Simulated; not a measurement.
Reactions of H9NOSi3 (`[SiH3]N[SiH2]O[SiH3]`).

Calculated with an electronic-structure code (gas phase, PBE0-D4/def2-TZVP geometries, no zero-point term in ΔE). CCSD(T)/CBS adds triple-zeta CCSD(T) − MP2 to the extrapolated MP2 energy (def2 sets, frozen cores). This one scheme is used for every species. DFT in def2-TZVPP. Elements past krypton have def2 core potentials. For In outer-core shells are correlated without core-valence functions, which leaves a few kJ/mol of doubt a bond. One conformer a species, not always the lowest.

```tsv
reaction	ωB97M-V (kJ/mol)	CCSD(T)/CBS(def2) (kJ/mol)
`[SiH3]N[SiH2]O[SiH3]` + `O[SiH](Cl)Cl` → `[SiH3]O[SiH](Cl)Cl` + `O[SiH2]N[SiH3]`	2	1
`[SiH3]N[SiH2]O[SiH3]` + `[OH][In]([OH])[OH]` → `[OH][In]([OH])[O][SiH3]` + `N[SiH2]O[SiH3]`	-43	-45
`[SiH3]N[SiH2]O[SiH3]` + `CC[SiH](Cl)Cl` → `CC[SiH2]O[SiH3]` + `[SiH3]N[SiH](Cl)Cl`	11	10
`[SiH3]N[SiH2]O[SiH3]` + H₂S → `[SiH3]O[SiH2]S` + `N[SiH3]`	11	12
`[SiH3]N[SiH2]O[SiH3]` → `N[SiH2]O[SiH2][SiH3]`	58	58
`[SiH3]N[SiH2]O[SiH3]` + HCl → `[SiH3]N[SiH2]Cl` + silanol	16	18
`[SiH3]N[SiH2]O[SiH3]` + `[NH2][AlH2]` → `[AlH2][NH][SiH2]O[SiH3]` + `N[SiH3]`	6	6
`[SiH3]N[SiH2]O[SiH3]` + `[CH3][InH2]` → `[SiH3][CH2][InH2]` + `O[SiH2]N[SiH3]`	95	93
`[SiH3]N[SiH2]O[SiH3]` + CH₄ → `C[SiH2]N[SiH3]` + silanol	131	133
`[SiH3]N[SiH2]O[SiH3]` + `CN[SiH2]O` → `CN([SiH3])[SiH2]O` + `N[SiH2]O[SiH3]`	4	3
```

Largest T1 diagnostic: 0.017, for `[OH][In]([OH])[OH]`.

Wall-clock times of runs on species here (2 to 15 atoms): PBE0-D4/def2-TZVPP single point (25 runs), 0.2 to 13 s each on 2 to 4 threads, plus one NVIDIA H100 GPU for 4 of the runs; PBE0-D4/def2-TZVP vibrational analysis (18 runs), 1.5 s to 4.6 min each on 2 to 4 threads. They ran on various AMD EPYC, Arm Neoverse and Intel Xeon processors (where recorded). Some hosts and some GPUs were shared, so the times are rough. The program was a development build.
